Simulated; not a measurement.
The numbers below are computed, except where a source is named.
All-electron atom: Lv LVII in [Xe] 4f4 6s2 (not the ground configuration).

Code: a radial shooting solver on a logarithmic mesh with Libxc functionals. Model: scalar-relativistic Kohn-Sham, PBE, spin-polarised, spherical densities, finite nucleus; open shells are filled with parallel spins first (spin-orbit coupling, left out, can overturn this in heavy ions); Fermi nuclear charge, rms radius 6.12 fm (estimated from 0.836 A^(1/3) + 0.57 fm).

Energy parts (hartree):
part                        energy
total                  -49260.3210
kinetic                 68378.8300
electron-nucleus      -127546.5264
Hartree                 10508.4187
exchange-correlation     -601.0434

Orbitals (lengths in bohr, moments of r in powers of bohr; <r^-3> diverges for s and p1/2; r(max) is where P^2 peaks):
| orbital | occ. | eigenvalue (hartree) | <r> | r(max) | <r^4> | <r^-3> |
|---|---|---|---|---|---|---|
| 1s up | 1 | -7896.555 | 0.009133 | 0.004747 | 4.919e-08 | - |
| 1s down | 1 | -7896.555 | 0.009133 | 0.004747 | 4.919e-08 | - |
| 2s up | 1 | -1722.393 | 0.03842 | 0.03187 | 5.826e-06 | - |
| 2s down | 1 | -1722.384 | 0.03842 | 0.03187 | 5.825e-06 | - |
| 2p up | 3 | -1287.029 | 0.03967 | 0.03033 | 7.702e-06 | 138200 |
| 2p down | 3 | -1287.015 | 0.03967 | 0.03033 | 7.700e-06 | 138200 |
| 3s up | 1 | -543.2732 | 0.1005 | 0.09293 | 0.0002061 | - |
| 3s down | 1 | -542.9758 | 0.1005 | 0.09291 | 0.0002057 | - |
| 3p up | 3 | -427.1604 | 0.1111 | 0.1027 | 0.0003222 | 37440 |
| 3p down | 3 | -426.7893 | 0.1111 | 0.1027 | 0.0003216 | 37500 |
| 3d up | 5 | -362.6945 | 0.1029 | 0.08546 | 0.0002606 | 3100 |
| 3d down | 5 | -362.3964 | 0.1028 | 0.08540 | 0.0002598 | 3105 |
| 4s up | 1 | -225.2165 | 0.2083 | 0.2028 | 0.003381 | - |
| 4s down | 1 | -224.7313 | 0.2084 | 0.2028 | 0.003390 | - |
| 4p up | 3 | -185.3821 | 0.2331 | 0.2279 | 0.005400 | 12300 |
| 4p down | 3 | -184.9721 | 0.2333 | 0.2279 | 0.005420 | 12270 |
| 4d up | 5 | -160.2607 | 0.2362 | 0.2279 | 0.006016 | 1003 |
| 4d down | 5 | -159.8571 | 0.2365 | 0.2280 | 0.006047 | 998.7 |
| 4f up | 4 | -140.0684 | 0.2171 | 0.1867 | 0.004477 | 246.2 |
| 4f down | 0 | -139.5584 | 0.2174 | 0.1869 | 0.004515 | 245.7 |
| 5s up | 1 | -116.8790 | 0.3751 | 0.3789 | 0.03331 | - |
| 5s down | 1 | -116.7168 | 0.3756 | 0.3794 | 0.03348 | - |
| 5p up | 3 | -100.5708 | 0.4171 | 0.4243 | 0.05136 | 4893 |
| 5p down | 3 | -100.4533 | 0.4176 | 0.4248 | 0.05159 | 4875 |
| 5d up | 0 | -89.35718 | 0.4354 | 0.4433 | 0.06281 | 401.9 |
| 5d down | 0 | -89.24787 | 0.4359 | 0.4439 | 0.06312 | 400.5 |
| 6s up | 1 | -71.49744 | 0.5999 | 0.6286 | 0.2113 | - |
| 6s down | 1 | -71.43055 | 0.6004 | 0.6292 | 0.2120 | - |
| 6p up | 0 | -63.42988 | 0.6585 | 0.6953 | 0.3087 | 2414 |
| 6p down | 0 | -63.37500 | 0.6591 | 0.6960 | 0.3097 | 2408 |

The highest occupied level is 6s down at -1943.7 eV. The configuration is held as typed, so some empty levels lie below it. The electron density at the nucleus is 5.935e+07 e/bohr^3 (large components only). Summed over all electrons, <r^2> = 3.858 bohr^2, which gives a Langevin (diamagnetic) susceptibility term of -3.06 x 10^-6 cm^3/mol. The density falls to 0.001 e/bohr^3 at r = 1.21 bohr. Spin moment in Bohr magnetons: 4.

Cost: the run behind this took 0.29 s of wall time on one thread (processor not recorded).
